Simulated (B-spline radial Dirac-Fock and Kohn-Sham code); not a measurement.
**Rf⁴⁺: non-radiative channels of the M5 vacancy**

System: Rf⁴⁺, [Rn] 5f14 (predicted ground configuration).

The computed values come from a radial finite-basis atomic code: a relativistic independent-particle model: LDA orbitals of the hole state, radiative multipoles to third order, Auger rates from the Coulomb interaction with a continuum orbital, Dirac-Fock energies. Kinetic energies are configuration averages from the vacuum level; the two-hole energies are estimated from single-hole states.

| transition | kinetic energy (eV) | width (meV) | share (%) |
| --- | --- | --- | --- |
| M5-N1N5 | 1496.5 | 142 | 2.9 |
| M5-N2N5 | 1711.3 | 141 | 2.9 |
| M5-N3N5 | 2191.1 | 192 | 4.0 |
| M5-N4N5 | 2523.4 | 281 | 5.8 |
| M5-N5N5 | 2606.8 | 304 | 6.3 |
| M5-N4N7 | 2989.6 | 175 | 3.6 |
| M5-N5N6 | 3049.6 | 276 | 5.7 |
| M5-N5N7 | 3075.3 | 448 | 9.3 |
| M5-N6N7 | 3514.8 | 820 | 17.0 |
| M5-N7N7 | 3539.1 | 555 | 11.5 |

The listed channels hold 69 % of the non-radiative rate. Summed by principal shells, of 4.83 eV in all: MNN 75.7 %, MNO 21.9 %, MOO 1.6 %, MNP 0.7 %.
